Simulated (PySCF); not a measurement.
B(H)3(AsH3) (AsBH₆), SMILES B.[AsH3] (of its parts, which are bonded in the computed structure), neutral, multiplicity 1.

Coordinates come from a PBE0-D3(BJ)/def2-TZVP optimisation.

Calculation: PySCF with PBE0/def2-TZVPD.

Symmetry labels are those of the subgroup Cs that the program uses (full group C3v).

Task: List the valence orbital energies around the gap with their symmetry. (An estimate is asked for; the answer gives what the named calculation found.)

Result: 
```
orbital  symmetry  energy (eV)
-------  --------  -----------
HOMO−7         A'       -46.55
HOMO−6         A'       -19.28
HOMO−5         A'       -14.02
HOMO−4         A'       -11.72
HOMO−3         A"       -11.72
HOMO−2         A'        -8.81
HOMO−1         A"        -8.64
HOMO           A'        -8.64
LUMO           A'        -0.36
LUMO+1         A"         0.23
LUMO+2         A'         0.23
LUMO+3         A'         0.49
```
